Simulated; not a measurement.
At3+, 82 electrons, occupied as [Xe] 4f14 5d9.75 6s2 6p2 7p0.25 (fractional occupations, a model configuration).

Method: Dirac Kohn-Sham, Wu-Cohen GGA, spin-unpolarised, spherical densities, point nucleus; open shells fill j = l - 1/2 first; computed with a radial shooting solver on a logarithmic mesh with Libxc functionals.

Energy parts (hartree):
| part | energy |
|---|---|
| total | -22923.8131 |
| kinetic | 27077.3634 |
| electron-nucleus | -58248.9626 |
| Hartree | 8661.0130 |
| exchange-correlation | -413.2269 |

Orbitals (lengths in bohr, moments of r in powers of bohr; r(max) is where P^2 peaks):
[
 {"orbital": "1s1/2", "occ.": "2", "eigenvalue (hartree)": "-3519.972", "<r>": "0.01528", "<1/r>": "107.4", "r(max)": "0.009290"},
 {"orbital": "2s1/2", "occ.": "2", "eigenvalue (hartree)": "-638.4798", "<r>": "0.06356", "<1/r>": "26.72", "r(max)": "0.05453"},
 {"orbital": "2p1/2", "occ.": "2", "eigenvalue (hartree)": "-613.9979", "<r>": "0.05196", "<1/r>": "26.64", "r(max)": "0.03964"},
 {"orbital": "2p3/2", "occ.": "4", "eigenvalue (hartree)": "-518.4141", "<r>": "0.06126", "<1/r>": "20.80", "r(max)": "0.04771"},
 {"orbital": "3s1/2", "occ.": "2", "eigenvalue (hartree)": "-156.6470", "<r>": "0.1653", "<1/r>": "9.778", "r(max)": "0.1535"},
 {"orbital": "3p1/2", "occ.": "2", "eigenvalue (hartree)": "-145.5734", "<r>": "0.1559", "<1/r>": "9.682", "r(max)": "0.1428"},
 {"orbital": "3p3/2", "occ.": "4", "eigenvalue (hartree)": "-124.0259", "<r>": "0.1728", "<1/r>": "8.149", "r(max)": "0.1590"},
 {"orbital": "3d3/2", "occ.": "4", "eigenvalue (hartree)": "-106.0242", "<r>": "0.1498", "<1/r>": "8.051", "r(max)": "0.1231"},
 {"orbital": "3d5/2", "occ.": "6", "eigenvalue (hartree)": "-101.4948", "<r>": "0.1549", "<1/r>": "7.719", "r(max)": "0.1275"},
 {"orbital": "4s1/2", "occ.": "2", "eigenvalue (hartree)": "-37.79033", "<r>": "0.3631", "<1/r>": "4.167", "r(max)": "0.3439"},
 {"orbital": "4p1/2", "occ.": "2", "eigenvalue (hartree)": "-32.93478", "<r>": "0.3632", "<1/r>": "4.055", "r(max)": "0.3408"},
 {"orbital": "4p3/2", "occ.": "4", "eigenvalue (hartree)": "-27.55157", "<r>": "0.3983", "<1/r>": "3.525", "r(max)": "0.3733"},
 {"orbital": "4d3/2", "occ.": "4", "eigenvalue (hartree)": "-19.69027", "<r>": "0.4000", "<1/r>": "3.335", "r(max)": "0.3632"},
 {"orbital": "4d5/2", "occ.": "6", "eigenvalue (hartree)": "-18.68689", "<r>": "0.4110", "<1/r>": "3.218", "r(max)": "0.3729"},
 {"orbital": "4f5/2", "occ.": "6", "eigenvalue (hartree)": "-8.44189", "<r>": "0.4148", "<1/r>": "2.906", "r(max)": "0.3253"},
 {"orbital": "4f7/2", "occ.": "8", "eigenvalue (hartree)": "-8.20312", "<r>": "0.4207", "<1/r>": "2.862", "r(max)": "0.3297"},
 {"orbital": "5s1/2", "occ.": "2", "eigenvalue (hartree)": "-8.00681", "<r>": "0.7883", "<1/r>": "1.774", "r(max)": "0.7365"},
 {"orbital": "5p1/2", "occ.": "2", "eigenvalue (hartree)": "-6.26987", "<r>": "0.8333", "<1/r>": "1.656", "r(max)": "0.7668"},
 {"orbital": "5p3/2", "occ.": "4", "eigenvalue (hartree)": "-5.16680", "<r>": "0.9184", "<1/r>": "1.462", "r(max)": "0.8412"},
 {"orbital": "5d3/2", "occ.": "4", "eigenvalue (hartree)": "-2.69308", "<r>": "1.092", "<1/r>": "1.207", "r(max)": "0.9477"},
 {"orbital": "5d5/2", "occ.": "5.75", "eigenvalue (hartree)": "-2.54622", "<r>": "1.126", "<1/r>": "1.164", "r(max)": "0.9753"},
 {"orbital": "6s1/2", "occ.": "2", "eigenvalue (hartree)": "-1.77336", "<r>": "1.837", "<1/r>": "0.7089", "r(max)": "1.672"},
 {"orbital": "6p1/2", "occ.": "2", "eigenvalue (hartree)": "-1.33415", "<r>": "2.082", "<1/r>": "0.6188", "r(max)": "1.869"},
 {"orbital": "6p3/2", "occ.": "0", "eigenvalue (hartree)": "-1.17386", "<r>": "2.292", "<1/r>": "0.5554", "r(max)": "2.064"},
 {"orbital": "7p1/2", "occ.": "0.25", "eigenvalue (hartree)": "-0.53426", "<r>": "4.558", "<1/r>": "0.2812", "r(max)": "4.322"},
 {"orbital": "7p3/2", "occ.": "0", "eigenvalue (hartree)": "-0.49640", "<r>": "4.889", "<1/r>": "0.2614", "r(max)": "4.675"}
]

The highest occupied level is 7p1/2 at -14.538 eV. The configuration is held as typed, so some empty levels lie below it. The density falls to 0.001 e/bohr^3 at r = 3.79 bohr.

The calculation behind this took 0.29 s of wall time on one thread (processor not recorded).
